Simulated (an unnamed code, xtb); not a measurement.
## Ranking isomers of C5H4O3

10 gas-phase structures of C5H4O3, from a drawn sample of its isomers (lower ones may exist). Each was relaxed with GFN2-xTB; where two conformers were screened, the lower at r2SCAN-D4/def2-SVP is listed:

A. `O=C(O)c1ccco1`, a singlet
B. `C=CC(=O)OC=C=O`, a singlet
C. `O=CC1=COC(=O)C1`, a singlet
D. `C#CC(=O)OC(C)=O`, a singlet
E. a singlet given by its coordinates
F. `O=CC1=COC=CO1`, a singlet
G. `O=CC1=CC(=O)CO1`, a singlet
H. `CC(=O)C#CC(=O)O`, a singlet
I. `CC1=CC(=O)OC1=O`, a singlet
J. `C=CC1=COC(=O)O1`, a singlet

E (Å):

```xyz
12

C    -1.3008   -1.5881    2.9116
C    -0.4043   -0.6858    2.5021
C    -0.1275   -0.4321    1.1257
C     0.7762    0.4495   -0.6137
C    -0.1443   -0.4920   -1.1077
O    -0.7064   -1.0376    0.1139
O     0.7502    0.4490    0.7325
O    -0.5015   -0.8741   -2.1861
H    -1.8628   -2.1711    2.2024
H    -1.4859   -1.7569    3.9565
H     0.1715   -0.0878    3.1929
H     1.4399    1.1127   -1.1218
```

Close contacts (Å): C1–C2 1.34, C2–C3 1.43, C3–O6 1.31, C3–O7 1.30, C4–C5 1.41, C4–O7 1.35, C5–O6 1.45, C5–O8 1.20, C1–H9 1.08, C1–H10 1.07, C2–H11 1.08, C4–H12 1.07.

Q: Make a reasoned guess at their ranking by r2SCAN-D4/def2-SVP single-point energy.

A: Calculated order at r2SCAN-D4/def2-SVP: I (0.000), A (0.384), C (0.829), J (1.087), G (1.484), E (2.072), H (2.172), D (2.292), B (2.295), F (2.690) eV. Less than 1 kcal/mol parts D and B, so the order within that pair means little.

Energies above the lowest of each column, in eV; the last columns are at PBE0-D3(BJ)/def2-SVP geometries and were run for some of them only (a dash: not run or not comparable):

```
structure  GFN2-xTB  HF/STO-3G  r2SCAN-D4/def2-SVP  PBE0-D3(BJ)/def2-SVP  CCSD(T)/def2-SVP + ΔMP2/def2-TZVPP
        I     0.081      0.000               0.000                 0.000                               0.000
        A     0.000      0.622               0.384                 0.348                               0.412
        C     0.642      0.691               0.829                 0.792                               0.803
        J     0.157      0.837               1.087                 1.069                               1.063
        G     1.216      1.126               1.484                 1.465                               1.452
        E     1.128      3.037               2.072                     –                                   –
        H     2.020      2.778               2.172                     –                                   –
        D     1.889      2.466               2.292                     –                                   –
        B     1.987      3.219               2.295                     –                                   –
        F     1.766      1.903               2.690                     –                                   –
```

CCSD(T)/def2-SVP + ΔMP2/def2-TZVPP puts I lowest of those it was run on; GFN2-xTB picks A. Flexible structures stand in one conformer each, not always the lowest. Frequencies (GFN2-xTB) were run for A, C, G, I, J alone. ΔMP2 is the change of the MP2 energy from the smaller to the larger basis.

Over these structures GFN2-xTB departs from r2SCAN-D4/def2-SVP by 0.294 eV on average once a common shift is removed. The r2SCAN-D4/def2-SVP energy: about 1.4 s on a shared host (unnamed code, xtb 6.7.1).

Hardware for the timed runs behind this: 2 threads of Intel Xeon 6975P-C (Granite Rapids). The machines were shared with other jobs. The unnamed code was a development build.
